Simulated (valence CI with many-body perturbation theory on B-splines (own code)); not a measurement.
Questions on Es67+

Level of theory: configuration interaction combined with many-body perturbation theory (CI+MBPT): four valence electrons over a frozen Dirac-Fock core [Ar] 3d10, radial functions for each j: 11 s, 11 p, 9 d, 7 f, 5 g, 2 h, 1 i, with the one-electron correlation potential Σ1, the two-electron term Σ2, the three-electron term Σ3, Breit, model QED; selected CI, second order for the rest (own B-spline code, finite nucleus).

The last digits are not significant, and no measured levels were compared; by estimate large intervals hold to a few tenths of a per cent, small ones and those within an open d or f shell to about a per cent.

Levels are named by their leading jj configuration (3d3/2^4 stands for four electrons in 3d with j = 3/2), which in mixed levels can hold well under half, so a name can repeat and another be missing.

Rates and lifetimes use the calculated energies. Strong lines usually hold to 10 to 20 %, long lifetimes can be off by a factor of two.

Q: What is the ground level?

A: (4s^2 4p1/2^2) J=0, composition 68 % 4s2.4p2 3P + 32 % 4s2.4p2 1S.

Q: Where does the other parity begin?

A: At (4s 4p1/2^2 4p3/2) J=2, 46.31 Ry.

Q: How well does LS coupling describe the low levels?

A: Among the lowest 20 levels the leading LS term, summed over configurations, holds 59 % on average. For single configurations the figures are 58 % in LS and 98 % in jj coupling. Terms mix most in the J = 2 level at 72.90 Ry, where the leading one holds 26 %.

Q: Name the longest-lived excited levels whose lifetime is computed, and their main decay.

A: (4s^2 4p1/2 4p3/2) J=2 at 34.33 Ry lives 12.9 ns, mostly by E2 to (4s^2 4p1/2^2) J=0; (4s^2 4p1/2 4p3/2) J=1 at 33.88 Ry lives 1.75 ns, mostly by M1 to (4s^2 4p1/2^2) J=0; (4s^2 4p3/2 4d5/2) J=4 at 93.15 Ry lives 1.29 ns, mostly by M1 to (4s^2 4p1/2 4d5/2) J=3.

Q: What are the static dipole polarisabilities of the lowest levels?

A: (4s^2 4p1/2^2) J=0 0.00479 bohr³, of which the core gives 0.000488.

Timing: the run behind this took 3.4 min of wall time on one thread of Arm Neoverse V1. The host was shared, so the time is rough.
